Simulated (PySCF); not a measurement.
A PySCF script (with the pyscf-properties extension) for the NMR shieldings of `[GeH2]([F])[CH2]C#C[SiH3]`, C3H7FGeSi, on a GFN2-xTB geometry:

```python
import basis_set_exchange as bse
import numpy as np
from pyscf import gto, dft
from pyscf.prop import nmr

atoms = """
F    -3.982620   -0.044063    0.366336
Ge   -2.460464   -0.464237   -0.406211
C    -1.120990    0.597617    0.614864
C     0.235982    0.382032    0.179469
C     1.368058    0.189535   -0.188819
Si    3.101889   -0.100929   -0.747064
H    -2.426295   -1.961396   -0.241028
H    -2.709629   -0.057553   -1.835771
H    -1.219668    0.329903    1.671978
H    -1.385319    1.654953    0.509280
H     3.995931    0.737800    0.055267
H     3.408685   -1.520696   -0.553360
H     3.190053    0.257521   -2.165165
"""
names = dict.fromkeys(["F", "Ge", "C", "Si", "H"], "pcSseg-1")
basis = {el: gto.basis.parse(bse.get_basis(n, elements=[el], fmt="nwchem")) for el, n in names.items()}
mol = gto.M(atom=atoms, basis=basis, charge=0, verbose=0)
mf = dft.RKS(mol, xc="PBE0")
mf.grids.level = 2
mf.grids.alignment = dft.numint.BLKSIZE   # the property module wants whole blocks of grid points
mf.conv_tol = 1e-9
mf.kernel()

calc = nmr.RKS(mf)   # GIAO
C = mf.mo_coeff
Co = C[:, mf.mo_occ > 0]
resp = mf.gen_response(singlet=True, hermi=2)
def vind(x):   # induced exchange potential for any number of trial vectors
    d = np.einsum("pi,xij,qj->xpq", C, 2 * x.reshape(-1, C.shape[1], Co.shape[1]), Co, optimize=True)
    return np.einsum("xpq,pi,qj->xij", resp(d - d.transpose(0, 2, 1)), C, Co, optimize=True).ravel()
mo1, _ = nmr.rhf.solve_mo1(calc, with_cphf=vind)
sigma = calc.kernel(mo1)
for i, s in enumerate(sigma):   # ppm
    w = np.linalg.eigvalsh((s + s.T) / 2)
    print("%2d %-2s iso %8.1f  s11 %8.1f  s22 %8.1f  s33 %8.1f" % (i, mol.atom_pure_symbol(i), w.mean(), *w))
```

Question: What are the results?

Answer: 
```
 0 F  iso    411.9  s11    374.9  s22    396.9  s33    463.8
 1 Ge iso   1313.6  s11   1243.7  s22   1252.3  s33   1444.7
 2 C  iso    176.1  s11    154.1  s22    174.9  s33    199.3
 3 C  iso     77.1  s11    -20.1  s22    -18.2  s33    269.5
 4 C  iso    107.1  s11     23.9  s22     29.2  s33    268.2
 5 Si iso    448.7  s11    440.9  s22    443.1  s33    462.0
 6 H  iso     26.1  s11     19.6  s22     22.0  s33     36.8
 7 H  iso     26.1  s11     19.6  s22     21.9  s33     36.8
 8 H  iso     29.0  s11     23.4  s22     28.5  s33     35.1
 9 H  iso     29.0  s11     23.5  s22     28.4  s33     35.1
10 H  iso     27.5  s11     23.9  s22     25.8  s33     32.7
11 H  iso     27.5  s11     23.9  s22     26.1  s33     32.5
12 H  iso     27.5  s11     23.9  s22     26.1  s33     32.5
```

These numbers come from an equivalent density-fitted implementation of the same equations, which agrees with the script to about 0.01 ppm for H and up to a few tenths of a ppm for heavy atoms, so last digits may differ.

Relativistic effects, spin–orbit coupling among them, are left out; they matter for Ge and for the light atoms bonded to it.

Size and cost of the density-fitted run: 168 basis functions, 31 s wall time on 1 thread of an Arm Neoverse V1, shared host; peak memory 0.82 GiB.
